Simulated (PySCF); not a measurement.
C3H6AuN, triplet, at a GFN2-xTB geometry (such geometries of metal compounds can be far from the true shape) (the multiplicity is a formal guess) (core potentials on Au); PySCF with DF-PBE/def2-SV(P).

The PySCF input:
```python
from pyscf import gto, scf, dft

mol = gto.M(
    atom='''
Au    0.251495   -0.043214   -0.350652
C     1.649225    0.484843   -1.841211
H     2.622420    0.655833   -1.402478
H     1.328889    1.372556   -2.368331
H     1.693958   -0.354422   -2.525043
C    -2.258886   -0.760868    2.472980
N    -1.476906    0.413124    2.148691
C    -0.686932    0.606385    1.240851
H    -3.309935   -0.473525    2.459991
H    -1.991792   -1.068536    3.483639
H    -2.093765   -1.592026    1.777189
''',
    basis='def2-sv(p)',
    ecp={'Au': 'def2-sv(p)'},
    charge=0,
    spin=2,
    verbose=4,
)

mf = dft.UKS(mol)
mf.xc = 'pbe'
mf.level_shift = 1.0
mf.max_cycle = 100
mf = mf.density_fit(auxbasis='def2-universal-jkfit')
mf.kernel()
mf.analyze()
```

Task: Write the output that PySCF gives for this input, abridged.

Result: 
```
PySCF version 2.14.0

[INPUT] verbose = 4
[INPUT] num. atoms = 11
[INPUT] num. electrons = 50
[INPUT] charge = 0
[INPUT] spin (= nelec alpha-beta = 2S) = 2
[INPUT] symmetry False subgroup None
[INPUT] Mole.unit = angstrom
[INPUT] Symbol           X                Y                Z      unit          X                Y                Z       unit  Magmom
[...]
nuclear repulsion = 206.361155873762
number of shells = 47
number of NR pGTOs = 170
number of NR cGTOs = 93
basis = def2-sv(p)
ecp = {'Au': 'def2-sv(p)'}

******** <class 'pyscf.df.df_jk.DFUKS'> ********
method = DFUKS
initial guess = minao
damping factor = 0
level_shift factor = 1.0
DIIS = <class 'pyscf.scf.diis.CDIIS'>
diis_start_cycle = 1
diis_space = 8
diis_damp = 0
SCF conv_tol = 1e-09
SCF conv_tol_grad = None
SCF max_cycles = 100
direct_scf = False
number electrons alpha = 26  beta = 24
XC library pyscf.dft.libxc version 7.1.2
    S. Lehtola, C. Steigemann, M. J. T. Oliveira, and M. A. L. Marques,  SoftwareX 7, 1–5 (2018)
XC functionals = pbe
    J. P. Perdew, K. Burke, and M. Ernzerhof,  Phys. Rev. Lett. 77, 3865 (1996)
    J. P. Perdew, K. Burke, and M. Ernzerhof,  Phys. Rev. Lett. 78, 1396 (1997)
    J. P. Perdew, K. Burke, and M. Ernzerhof,  Phys. Rev. Lett. 77, 3865 (1996)
    J. P. Perdew, K. Burke, and M. Ernzerhof,  Phys. Rev. Lett. 78, 1396 (1997)
radial grids:
    Treutler-Ahlrichs [JCP 102, 346 (1995); DOI:10.1063/1.469408] (M4) radial grids

becke partition: Becke, JCP 88, 2547 (1988); DOI:10.1063/1.454033
pruning grids: <function nwchem_prune>
grids dens level: 3
symmetrized grids: False
atomic radii adjust function: <function treutler_atomic_radii_adjust>
small_rho_cutoff = 0
Set gradient conv threshold to 3.16228e-05
tot grids = 139416
init E= -296.593020499613

cycle= 1 E= -307.21996750172  delta_E= -10.6  |g|= 1.14  |ddm|= 7.15
cycle= 2 E= -307.838766675119  delta_E= -0.619  |g|= 0.431  |ddm|= 1.88
cycle= 3 E= -307.903998310174  delta_E= -0.0652  |g|= 0.229  |ddm|= 0.471
cycle= 4 E= -307.929096749327  delta_E= -0.0251  |g|= 0.126  |ddm|= 0.206
cycle= 5 E= -307.940088886353  delta_E= -0.011  |g|= 0.0673  |ddm|= 0.125
cycle= 6 E= -307.945105263769  delta_E= -0.00502  |g|= 0.0488  |ddm|= 0.0896
cycle= 7 E= -307.948300747748  delta_E= -0.0032  |g|= 0.0393  |ddm|= 0.0699
cycle= 8 E= -307.950538744562  delta_E= -0.00224  |g|= 0.0328  |ddm|= 0.0572
cycle= 9 E= -307.952164314667  delta_E= -0.00163  |g|= 0.0288  |ddm|= 0.0462
cycle= 10 E= -307.953388591729  delta_E= -0.00122  |g|= 0.0261  |ddm|= 0.0388
cycle= 11 E= -307.954382551814  delta_E= -0.000994  |g|= 0.0229  |ddm|= 0.0327
cycle= 12 E= -307.955100803041  delta_E= -0.000718  |g|= 0.0219  |ddm|= 0.0289
cycle= 13 E= -307.955674566235  delta_E= -0.000574  |g|= 0.021  |ddm|= 0.0248
cycle= 14 E= -307.956155454291  delta_E= -0.000481  |g|= 0.0194  |ddm|= 0.0214
cycle= 15 E= -307.956548537131  delta_E= -0.000393  |g|= 0.0179  |ddm|= 0.0189
cycle= 16 E= -307.956871966558  delta_E= -0.000323  |g|= 0.0164  |ddm|= 0.0167
cycle= 17 E= -307.95712022049  delta_E= -0.000248  |g|= 0.0156  |ddm|= 0.0155
cycle= 18 E= -307.957323979116  delta_E= -0.000204  |g|= 0.0151  |ddm|= 0.0136
cycle= 19 E= -307.957499136966  delta_E= -0.000175  |g|= 0.0142  |ddm|= 0.0118
cycle= 20 E= -307.957642057387  delta_E= -0.000143  |g|= 0.0135  |ddm|= 0.0108
cycle= 21 E= -307.957772158158  delta_E= -0.00013  |g|= 0.012  |ddm|= 0.00996
cycle= 22 E= -307.957881175266  delta_E= -0.000109  |g|= 0.0107  |ddm|= 0.00873
cycle= 23 E= -307.957967633609  delta_E= -8.65e-05  |g|= 0.01  |ddm|= 0.00798
cycle= 24 E= -307.95803589186  delta_E= -6.83e-05  |g|= 0.00975  |ddm|= 0.00734
cycle= 25 E= -307.958093234359  delta_E= -5.73e-05  |g|= 0.00948  |ddm|= 0.00685
cycle= 26 E= -307.958142756646  delta_E= -4.95e-05  |g|= 0.00909  |ddm|= 0.0062
cycle= 27 E= -307.958188218722  delta_E= -4.55e-05  |g|= 0.00838  |ddm|= 0.00563
cycle= 28 E= -307.958224229981  delta_E= -3.6e-05  |g|= 0.00803  |ddm|= 0.00515
[...]
SCF not converged.
SCF energy = -307.958445363891 after 100 cycles  <S^2> = 2.0054209  2S+1 = 3.0036117
**** SCF Summaries ****
Total Energy =                        -307.958445363890689
Nuclear Repulsion Energy =             206.361155873762470
One-electron Energy =                 -878.761897807009404
Two-electron Energy =                  364.442296569356188
Two-electron Coulomb Energy =          402.319214832575312
DFT Exchange-Correlation Energy =      -37.876918263219117
**** MO energy ****
                             alpha | beta                alpha | beta
[...]
spin_pop of  0 Au 5s        0.00021
spin_pop of  0 Au 6s        0.12699
spin_pop of  0 Au 7s        0.00086
spin_pop of  0 Au 8s       -0.00030
spin_pop of  0 Au 9s        0.00027
spin_pop of  0 Au 10s        0.00018
spin_pop of  0 Au 5px       0.01256
spin_pop of  0 Au 5py       0.00103
spin_pop of  0 Au 5pz       0.01910
spin_pop of  0 Au 6px       0.00954
spin_pop of  0 Au 6py       0.01666
spin_pop of  0 Au 6pz       0.01095
spin_pop of  0 Au 7px       0.00074
spin_pop of  0 Au 7py       0.00754
spin_pop of  0 Au 7pz       0.00157
spin_pop of  0 Au 5dxy      0.00774
spin_pop of  0 Au 5dyz      0.00168
spin_pop of  0 Au 5dz^2     0.01166
spin_pop of  0 Au 5dxz      0.06909
spin_pop of  0 Au 5dx2-y2    0.15555
spin_pop of  0 Au 6dxy      0.00542
spin_pop of  0 Au 6dyz      0.00383
spin_pop of  0 Au 6dz^2     0.00679
spin_pop of  0 Au 6dxz      0.02695
spin_pop of  0 Au 6dx2-y2    0.05240
spin_pop of  1 C 1s       -0.00000
spin_pop of  1 C 2s        0.03699
spin_pop of  1 C 3s        0.00386
spin_pop of  1 C 2px       0.15716
spin_pop of  1 C 2py       0.01755
spin_pop of  1 C 2pz       0.20067
spin_pop of  1 C 3px       0.00703
spin_pop of  1 C 3py       0.00855
spin_pop of  1 C 3pz       0.00601
spin_pop of  1 C 3dxy      0.00077
spin_pop of  1 C 3dyz      0.00017
spin_pop of  1 C 3dz^2     0.00069
spin_pop of  1 C 3dxz      0.00012
spin_pop of  1 C 3dx2-y2    0.00010
spin_pop of  2 H 1s       -0.00936
spin_pop of  2 H 2s        0.00102
spin_pop of  3 H 1s       -0.00960
spin_pop of  3 H 2s        0.00106
spin_pop of  4 H 1s        0.00588
spin_pop of  4 H 2s        0.00288
spin_pop of  5 C 1s       -0.00000
spin_pop of  5 C 2s        0.01716
spin_pop of  5 C 3s        0.00016
spin_pop of  5 C 2px       0.01662
spin_pop of  5 C 2py       0.01322
spin_pop of  5 C 2pz       0.00884
spin_pop of  5 C 3px       0.00039
spin_pop of  5 C 3py       0.00086
spin_pop of  5 C 3pz       0.00041
spin_pop of  5 C 3dxy      0.00003
spin_pop of  5 C 3dyz     -0.00003
spin_pop of  5 C 3dz^2    -0.00002
spin_pop of  5 C 3dxz      0.00002
spin_pop of  5 C 3dx2-y2   -0.00004
spin_pop of  6 N 1s       -0.00000
spin_pop of  6 N 2s        0.03222
spin_pop of  6 N 3s       -0.00003
spin_pop of  6 N 2px      -0.00699
spin_pop of  6 N 2py       0.08647
spin_pop of  6 N 2pz       0.07874
spin_pop of  6 N 3px       0.00063
spin_pop of  6 N 3py       0.00207
spin_pop of  6 N 3pz       0.00186
spin_pop of  6 N 3dxy      0.00007
spin_pop of  6 N 3dyz     -0.00014
spin_pop of  6 N 3dz^2     0.00002
spin_pop of  6 N 3dxz      0.00022
spin_pop of  6 N 3dx2-y2    0.00001
spin_pop of  7 C 1s       -0.00000
spin_pop of  7 C 2s        0.15303
spin_pop of  7 C 3s        0.02110
spin_pop of  7 C 2px       0.08539
spin_pop of  7 C 2py       0.39855
spin_pop of  7 C 2pz       0.04865
spin_pop of  7 C 3px       0.00925
spin_pop of  7 C 3py       0.01765
spin_pop of  7 C 3pz       0.00381
spin_pop of  7 C 3dxy     -0.00009
spin_pop of  7 C 3dyz      0.00117
spin_pop of  7 C 3dz^2    -0.00008
spin_pop of  7 C 3dxz      0.00054
spin_pop of  7 C 3dx2-y2    0.00031
spin_pop of  8 H 1s       -0.00313
spin_pop of  8 H 2s        0.00041
spin_pop of  9 H 1s       -0.00309
spin_pop of  9 H 2s        0.00040
spin_pop of  10 H 1s        0.02583
spin_pop of  10 H 2s        0.00698
In total            26.00000 | 24.00000
Dipole moment(X, Y, Z, Debye): -0.15559, -1.16477, -0.48173
```

Convergence was not reached.
